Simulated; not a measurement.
All-electron atom: C in [He] 2s2 2p2 (the NIST ground configuration).

All-electron calculation, scalar-relativistic Kohn-Sham, PBE, spin-polarised, spherical densities, finite nucleus; open shells are filled with parallel spins first; Fermi nuclear charge, rms radius 2.4702 fm. Program: a radial shooting solver on a logarithmic mesh with Libxc functionals.

Energy parts (hartree):
| part | energy |
|---|---|
| total | -37.81029 |
| kinetic | 37.71673 |
| electron-nucleus | -88.17688 |
| Hartree | 17.78847 |
| exchange-correlation | -5.13861 |

Orbitals (lengths in bohr, moments of r in powers of bohr):
orbital  occ.  eigenvalue (hartree)     <r>    <r^4>   <1/r>
1s up       1             -10.03790  0.2710  0.02632   5.643
1s down     1             -10.00812  0.2704  0.02597   5.652
2s up       1              -0.53807   1.555    16.65  0.9298
2s down     1              -0.43666   1.607    20.03  0.9033
2p up       2              -0.22400   1.746    39.43  0.7838
2p down     0              -0.13259   1.928    67.63  0.7327

The highest occupied level is 2p up at -6.095 eV. Summed over all electrons, <r^2> = 14.21 bohr^2, which gives a Langevin (diamagnetic) susceptibility term of -11.3 x 10^-6 cm^3/mol. The electron density at the nucleus is 130.4 e/bohr^3 (large components only).

The run behind this took 0.12 s of wall time on one thread (processor not recorded).
